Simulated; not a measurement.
Charge is removed step by step from the 3p down level of the americium ion Am69+, starting from [Ne] 3s2 3p(up 3, down 3) 3d8. All-electron calculation, scalar-relativistic Kohn-Sham, BLYP, spin-polarised, spherical densities, point nucleus; open shells are filled with parallel spins first (spin-orbit coupling, left out, can overturn this in heavy ions). Program: a radial shooting solver on a logarithmic mesh with Libxc functionals.

removed (e)  E - E(0) (eV)  eigenvalue (eV)  E minus straight line (eV)
0                    0.000          -9317.5                       0.000
0.25                2332.3          -9357.5                     -15.044
0.5                 4674.7          -9397.6                     -20.059
0.75                7027.1          -9437.6                     -15.045
1                   9389.5          -9477.6                       0.000

Removing the whole electron costs 9389.5 eV by Delta-SCF, against 9317.5 eV from minus the eigenvalue at the starting occupation. Slater's transition state (half an electron removed) gives 9397.6 eV. Integrating minus the eigenvalue over the occupation (Janak's theorem) gives 9397.6 eV. In this scalar-relativistic scheme the density is built from large components alone, so the theorem holds only approximately. The mean slope of the eigenvalue, de/dn, is 160 eV per electron.

Timing: 5 timed runs behind this took 0.16 s of wall time each, on one thread (processor not recorded).
